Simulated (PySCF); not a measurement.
Mayer bond orders and bond lengths

Compound: C9H18Ge.
Numbering: `[CH3:1][C:2]1=[CH:3][C@@H:4]([CH:5]([CH3:6])[CH3:7])[Ge@H:8]([CH3:9])[CH2:10]1` (hydrogens: H11, H12, H13 on C1; H14 on C3; H15 on C4; H16 on C5; H17, H18, H19 on C6; H20, H21, H22 on C7; H23 on Ge8; H24, H25, H26 on C9; H27, H28 on C10)

Cartesian coordinates in Å at the PBE0-D3(BJ)/def2-SVP level; atoms count from 1:
```xyz
28
C9H18Ge angstrom
C     -2.753    1.832   -1.412
C     -1.769    0.898   -0.780
C     -0.491    0.788   -1.188
C      0.483   -0.157   -0.537
C      1.764    0.496    0.019
C      2.489    1.342   -1.023
C      2.702   -0.564    0.585
Ge    -0.660   -1.019    0.834
C     -0.893   -2.939    0.569
C     -2.251    0.036    0.363
H     -3.155    2.539   -0.667
H     -3.619    1.279   -1.815
H     -2.303    2.413   -2.231
H     -0.150    1.401   -2.031
H      0.798   -0.921   -1.275
H      1.466    1.167    0.847
H      1.870    2.179   -1.379
H      3.415    1.770   -0.608
H      2.767    0.732   -1.899
H      3.021   -1.264   -0.206
H      2.220   -1.157    1.379
H      3.609   -0.111    1.015
H     -0.166   -0.735    2.272
H     -1.224   -3.133   -0.462
H     -1.646   -3.347    1.260
H      0.055   -3.471    0.734
H     -3.093   -0.605    0.048
H     -2.628    0.653    1.197
```

Bond orders from the PBE0/pcSseg-1 density (PySCF). Isolated species at its PBE0-D3(BJ)/def2-SVP geometry (one conformer only). The calculation is non-relativistic, for germanium too.

(1) How far do the computed orders between heavy atoms stray from the drawn ones?

(2) Set the Mayer orders of the bonds between heavy atoms beside their lengths.

Answers

(1) The largest departure is 0.154, at C2–C3 (drawn double, 1.846).

(2) 
| bond | drawn as | length (Å) | Mayer order |
| --- | --- | --- | --- |
| C1–C2 | single | 1.497 | 1.082 |
| C2–C3 | double | 1.346 | 1.846 |
| C3–C4 | single | 1.505 | 0.991 |
| C4–C5 | single | 1.541 | 0.938 |
| C5–C6 | single | 1.527 | 1.036 |
| C5–C7 | single | 1.525 | 1.033 |
| C4–Ge8 | single | 1.982 | 0.883 |
| Ge8–C9 | single | 1.952 | 1.017 |
| Ge8–C10 | single | 1.967 | 0.932 |
| C10–C2 | single | 1.510 | 1.014 |

Bonds between the same two heavy elements. C–C: lowest C4–C5 (0.938, 1.541 Å), highest C2–C3 (1.846, 1.346 Å); in 4 of the 21 pairs the longer bond (by over 0.003 Å) has the higher order (by 0.02 or more). C–Ge: lowest C4–Ge8 (0.883, 1.982 Å), highest Ge8–C9 (1.017, 1.952 Å).

**Question.** And the bonds to hydrogen?

**Answer.** C–H: 0.91 to 0.96 (17 bonds); Ge–H: 0.95 (1 bond).

**Question.** Sum the orders of all bonds at each heavy atom with more than one neighbour and set the sums beside the valence in the SMILES.

**Answer.** C1 3.936 (drawn 4), C2 3.942 (drawn 4), C3 3.782 (drawn 4), C4 3.719 (drawn 4), C5 3.948 (drawn 4), C6 3.924 (drawn 4), C7 3.917 (drawn 4), Ge8 3.784 (drawn 4), C9 3.856 (drawn 4), C10 3.795 (drawn 4). Orders between atoms that aren't bonded are not in these sums.

Mayer orders depend on the basis set.

Time and hardware: the PBE0/pcSseg-1 NMR shielding run behind this (28 atoms in its input) needed 3.2 min of wall time on one thread of AMD EPYC, with a peak memory of 1.5 GiB. The host was shared with other jobs.
